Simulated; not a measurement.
`[NH2][Zn][B](F)Cl` + `BBr` → `FB(Cl)Br` + `[BH2][Zn][NH2]`  (redistribution)

Isolated molecules relaxed with PBE0-D4/def2-TZVP; ΔE leaves out vibrations. CBS: MP2 limit from def2 TZ/QZ plus the TZ coupled-cluster correction, frozen cores. For Br outer-core shells are correlated without core-valence functions, which leaves a few kJ/mol of doubt a bond. Scalar relativity is left out up to krypton. Each species was taken in one conformer, which may not be the lowest.

```csv
species,HF/def2-SVP energy (Eh)
`[NH2][Zn][B](F)Cl`,-2416.59569
`BBr`,-2597.94516
`FB(Cl)Br`,-3155.62112
`[BH2][Zn][NH2]`,-1858.90839
```

Question: Work out ΔE.

Answer: ΔE = (-3155.62112) + (-1858.90839) − (-2416.59569) − (-2597.94516) = 0.01134 Eh = +29.8 kJ/mol. CCSD(T)/CBS gives +33.8 kJ/mol.

Largest T1 diagnostic among the species: 0.016.

Leaving LDA and LC-ωPBE aside and taking each functional with its dispersion term where it has one, the values, not all of them listed here, spread over 9.8 kJ/mol, from B97M-V to B2PLYP. At CCSD(T), def2-SVP lies −3.5 kJ/mol from the extrapolated value and def2-TZVPP −0.5 kJ/mol.

Wall times of runs on species here (4 to 7 atoms): CCSD(T)/def2-SVP single point (2 runs), 0.95 to 3.2 s each on 2 threads; PBE0-D4/def2-TZVP vibrational analysis (4 runs), 18 s to 1.9 min each on 2 to 4 threads. The processor was Arm Neoverse V1 (where recorded). Some hosts were shared with other jobs. The program was a development build.
